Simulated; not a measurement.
The gradient vanishes at this geometry of TiH3.

```xyz
4

Ti     0.0004     0.0000     0.0000
H     -0.8660     0.0000     1.4989
H     -0.8660     0.0000    -1.4989
H      1.7317     0.0000     0.0000
```
Charge 0, spin multiplicity 2.

### Question
Minimum or saddle, according to frozen-core CCSD(T)/def2-TZVP, unrestricted?

### Answer
Minimum. Harmonic wavenumbers (cm⁻¹): 210, 623, 623, 1719, 1719, 1744. At this point <S²> of the reference = 0.77. Frozen core orbitals: 5, fewer than the noble-gas cores hold. The multiplicity was held at 2; other spin states were not compared, and one may lie lower.
